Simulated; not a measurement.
Results of a calculation; reference values are marked as such.
Task: Level of theory: scalar-relativistic Kohn-Sham, PBE, spin-unpolarised, spherical densities, finite nucleus; Fermi nuclear charge, rms radius of each element as measured or else 0.836 A^(1/3) + 0.57 fm (a radial shooting solver on a logarithmic mesh with Libxc functionals). Response by self-consistent Sternheimer equations with the Hartree and adiabatic LDA kernel, the relativistic mass of each level held fixed and spin-orbit coupling left out. For heavy and open-shell atoms this level of theory can miss by tens of per cent. Rank Br3+, Pt+, Cl, Hs, Bh+, Np+ (NIST ground configurations) by static dipole polarisability, largest first.

Result: Np+ 70.10, Hs 47.10, Bh+ 32.08, Pt+ 16.33, Cl 15.86, Br3+ 5.981 bohr^3.

Time and hardware: 6 timed runs behind this took 0.26 to 1.4 s of wall time each (median 1.1 s), on one thread (processor not recorded).
